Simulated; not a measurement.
`B[SiH](Cl)O[SiH3]` + H₂ → `B[SiH2]Cl` + `O[SiH3]` at 600 K and 1 bar (hydrogenolysis of the Si–O bond).

Calculated with an electronic-structure code (gas phase, PBE0-D4/def2-TZVP geometries, no zero-point term in ΔE). CBS: MP2 limit from def2 TZ/QZ plus the TZ coupled-cluster correction, frozen cores. This one scheme is used for every species. Each species was taken in one conformer, which may not be the lowest.

| species | CCSD(T)/CBS energy (Eh) | H − E (kJ/mol) | S (J/(mol·K)) |
| --- | --- | --- | --- |
| `B[SiH](Cl)O[SiH3]` | -1141.61292 | 233.1 | 513.3 |
| H₂ | -1.17544 | 43.9 | 150.8 |
| `B[SiH2]Cl` | -776.05948 | 145.4 | 371.0 |
| `O[SiH3]` | -366.69042 | 135.7 | 307.9 |

H − E and S are ideal-gas, rigid-rotor, harmonic terms from PBE0-D4/def2-TZVP, for one conformer and one mirror image of each species. The MP2-based limit puts H₂ 0.8 mEh under its directly extrapolated value; such offsets cancel only in part. 1 Eh = 2625.50 kJ/mol, R = 8.31446 J/(mol·K).

Problem. By hand: ΔE, ΔH, ΔS and ΔG.

Solution. ΔE = (-776.05948) + (-366.69042) − (-1141.61292) − (-1.17544) = 0.03846 Eh = 101.0 kJ/mol. Δ(H − E) = 145.4 + 135.7 − 233.1 − 43.9 = 4.1, so ΔH = 105.1 kJ/mol. ΔS = 371.0 + 307.9 − 513.3 − 150.8 = 14.8 J/(mol·K). ΔG = 105.1 − 600 × (14.8)/1000 = 96.2 kJ/mol.

Problem. By hand: the equilibrium constant, and the temperature at which ΔG would vanish if ΔH and ΔS stayed fixed.

Solution. log₁₀ K = −ΔG/(RT ln 10) = -8.4. ΔG = 0 at ΔH/ΔS = 7101 K, far beyond where these terms or the molecules hold.

The number of gas molecules stays the same, so ΔS is small and ΔH decides. A doubt of 5 kJ/mol in ΔE shifts log₁₀ K by 0.4 here. Other conformers and mirror images would add mixing entropy, several J/(mol·K) or more a flexible species. Modes under 60 cm⁻¹, often nearly free rotors, make the harmonic entropy too high. These are equilibria of isolated gas molecules and say nothing of rates. Largest T1 diagnostic: 0.011 (customary marks: 0.02 for closed shells, 0.045 for open ones).

Wall times of runs on species here (2 to 11 atoms): PBE0-D4/def2-TZVP relaxation (4 runs), 0.15 s to 2.1 min each; PBE0-D4/def2-TZVP vibrational analysis (4 runs), 0.15 s to 2.5 min each. They ran on 2 to 4 threads of Arm Neoverse V2 (where recorded). Some hosts were shared, and the program was a development build.
